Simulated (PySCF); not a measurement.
Finite-field polarisability of At²⁺ (astatine, charge +2)

[Xe] 4f14 5d10 6s2 6p3, high-spin 4S determinant. All numbers are calculated (PySCF 2.14, scalar relativity by spin-free X2C-1e, in aug-cc-pVTZ-DK3 (9s8p6d3f, 84 functions)). Frozen: [Xe] 4f14 5d10. Energy changes in a uniform field (μhartree):

```csv
axis,F (au),HF,MP2,CCSD,CCSD(T)
x,0.0036,-102.357,-102.582,-102.749,-102.784
x,0.0072,-409.498,-410.397,-411.065,-411.207
```

Derive α along x at CCSD(T) from the two fields.

With ΔE = −αF²/2 − γF⁴/24, α = −(16 ΔE(F) − ΔE(2F))/(6F²) = 15.86 bohr³.

And the mean polarisability at each level?

HF 15.79, MP2 15.83, CCSD 15.86, CCSD(T) 15.86 bohr³.

Spin-orbit coupling is strong in this species (close to jj coupling), so the high-spin LS determinant is a model state, not a physical level.
